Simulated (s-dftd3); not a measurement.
C₆H₅CuO, charge -1, doublet, at the geometry of the source list (the multiplicity is a formal guess); D3(zero) for hf run with s-dftd3 1.4.0.

s-dftd3 was given this input:
```
$ s-dftd3 mol.xyz --zero hf --json dftd3.json --noedisp --grad

# file mol.xyz
13

Cu     0.52210000     0.22760000     0.87150000
C     -1.36000000    -0.37300000     0.03070000
C     -0.37400000    -1.32420000    -0.31370000
C      0.61420000    -0.67010000    -1.08020000
C      0.23970000     0.68570000    -1.21030000
C     -0.97990000     0.86930000    -0.52410000
H     -2.27850000    -0.57650000     0.55420000
H     -0.41180000    -2.37850000    -0.09940000
H      1.46170000    -1.13940000    -1.54970000
H      0.75220000     1.42950000    -1.79600000
H     -1.55940000     1.77620000    -0.49780000
O      1.97340000     0.86150000     3.28510000
C      1.40040000     0.61180000     2.32980000
```

Output, abridged:

```
-----------------------------------
 s i m p l e   D F T - D 3  v1.4.0
-----------------------------------

Zero (Chai-Head-Gordon) damping: hf-D3(0)
--------------------
  s6         1.0000
  s8         1.7460
  s9         0.0000
 rs6         1.1580
 rs8         1.0000
 alp        14.0000
--------------------

Dispersion energy:      -1.2042774425971E-02 Eh

Gradient norm:           2.8140736773759E-03 Eh/a0
--------------------------------------------------
     #    Z           dE/dx      dE/dy      dE/dz
--------------------------------------------------
     1   29 Cu    1.080E-03  4.724E-04  1.809E-03
     2    6 C    -8.320E-05 -2.917E-05 -6.391E-05
     3    6 C    -5.136E-05 -5.954E-05 -7.408E-05
     4    6 C    -1.877E-05 -3.780E-05 -9.890E-05
     5    6 C    -3.056E-05  4.713E-06 -1.030E-04
     6    6 C    -7.086E-05  1.084E-05 -8.089E-05
     7    1 H    -6.759E-04 -1.923E-04 -5.763E-05
     8    1 H    -2.185E-04 -6.390E-04 -2.194E-04
     9    1 H     2.453E-04 -3.336E-04 -5.797E-04
    10    1 H     6.937E-05  3.033E-04 -6.407E-04
    11    1 H    -5.022E-04  3.882E-04 -3.180E-04
    12    8 O    -1.347E-04 -5.888E-05 -2.240E-04
    13    6 C     3.915E-04  1.708E-04  6.512E-04
--------------------------------------------------

Virial:
--------------------------------------------------
      component           x          y          z
--------------------------------------------------
          x       7.281E-03  4.447E-04  1.722E-03
          y       4.447E-04  6.468E-03  7.548E-04
          z       1.722E-03  7.548E-04  9.166E-03
--------------------------------------------------

[Info] JSON dump of results written to 'dftd3.json'
```
